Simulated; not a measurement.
Reaction (cleavage of the Zn–Al bond): `[OH][AlH][Zn][F]` + `OB(O)O` → `OB(O)[O][Zn][F]` + `[OH][AlH2]`

Isolated molecules relaxed with PBE0-D4/def2-TZVP; ΔE leaves out vibrations. CCSD(T)/CBS adds triple-zeta CCSD(T) − MP2 to the extrapolated MP2 energy (def2 sets, frozen cores). This one scheme is used for every species. DFT in def2-TZVPP. B3LYP here is the variant with VWN-RPA as its local correlation; programs differ in this. Scalar relativity is left out up to krypton. Each species was taken in one conformer, which may not be the lowest.

`[OH][AlH][Zn][F]`:

```xyz
6

O     0.589   -1.623   -0.262
Al   -0.412   -0.263   -0.438
Zn    0.266    1.641    0.937
F     0.752    3.024    1.930
H     0.454   -2.445   -0.733
H    -1.649   -0.335   -1.435
```

`OB(O)O`:

Z-matrix (Å, degrees):
```
B
O 1 1.366
O 1 1.366 2 120.0
O 1 1.366 2 120.0 3 180.0
H 2 0.960 1 112.2 3 -0.0
H 3 0.960 1 112.2 2 180.0
H 4 0.960 1 112.2 2 0.0
```

`OB(O)[O][Zn][F]`:

```xyz
8

O     1.075   -0.548    1.633
B     0.310   -0.112    0.588
O     0.356   -0.664   -0.696
O    -0.553    0.907    0.755
Zn   -1.435    1.292   -0.747
F    -2.377    1.792   -2.121
H     1.664   -1.277    1.440
H     0.960   -1.391   -0.853
```

`[OH][AlH2]`:

```xyz
5

O     1.189    0.255   -0.014
Al   -0.439   -0.164    0.205
H     1.536    0.611   -0.830
H    -1.467    0.032   -0.985
H    -0.820   -0.735    1.625
```

CCSD(T)/CBS gives +22.1 kJ/mol.

(1) Another level gave +43.7 kJ/mol. Which?
A. B3LYP/def2-TZVPP
B. CCSD(T)/def2-TZVPP
C. ωB97M-V/def2-TZVPP
D. PBE0/def2-TZVPP

Largest T1 diagnostic among the species: 0.016.

Results:

(1) D. PBE0 43.7, ωB97M-V 32.0, B3LYP 38.9, CCSD(T)/def2-TZVPP 17.9 kJ/mol.

From PBE to PBE0 (25 % exact exchange), in def2-TZVPP and without D4, ΔE moves by −5.0 kJ/mol. The D4 term adds −3.2 kJ/mol with B3LYP and −1.7 kJ/mol with PBE0; it sums over pairs of atoms, weighted by their polarisabilities, and B3LYP, whose exchange is more repulsive, gets the larger term.

Wall-clock times of runs on species here (5 to 8 atoms): PBE0-D4/def2-TZVPP single point (4 runs), 0.7 to 4 s each; wB97M-V/def2-TZVPP single point (4 runs), 2.8 to 14 s each; B97M-V/def2-TZVPP single point (3 runs), 1.9 to 10 s each; PBE0-D4/def2-TZVP vibrational analysis (3 runs), 22 s to 2.6 min each. They ran on 2 to 4 threads of various AMD EPYC and Arm Neoverse processors (where recorded). Some hosts were shared, and the program was a development build.
